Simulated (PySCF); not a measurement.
Someone meant to run WB97X/6-31G in PySCF on C₅H₈O, charge +1, doublet, at a GFN2-xTB geometry (a state made from the parent by changing its charge; the spin is typed, not shown lowest).

Input for PySCF:
```python
from pyscf import gto, scf, dft

mol = gto.M(
    atom='''
O     0.74828079    1.76165852   -0.87055022
C     0.35903795    0.82035674   -0.28073641
C     1.15403302   -0.42700155    0.10013699
C     0.14111989   -1.54273494    0.22540231
C    -1.23220723   -0.89919179    0.35850748
C    -1.03876203    0.59993036    0.29293917
H     1.97302335   -0.63175095   -0.59064343
H     1.59368435   -0.13424462    1.06248479
H     0.39423810   -2.19185854    1.07437979
H     0.16505890   -2.21222786   -0.63982249
H    -1.74254209   -1.17431508    1.29140036
H    -1.90037894   -1.25870733   -0.42949521
H    -1.81040530    1.13337413   -0.26385032
H    -0.95825419    1.06830919    1.28245125
''',
    basis='6-31g',
    charge=1,
    spin=1,
    verbose=3,
)

mf = dft.RKS(mol)
mf.xc = 'wb97x'
mf.kernel()
```

Output, abridged:

```
converged SCF energy = -270.075947080804
```

**Question.** What went wrong, and how is it mended?

**Answer.** A restricted method was typed for an open shell. The run ends without an error, but with the result of another method (restricted open-shell): -270.07595 Eh against -270.07808 Eh for the correct input (1.34 kcal/mol). Signs: <S^2> 0.75 in place of 0.76. Mend: use the unrestricted one.
```diff
-mf = dft.RKS(mol)
+mf = dft.UKS(mol)
 mf.xc = 'wb97x'
```
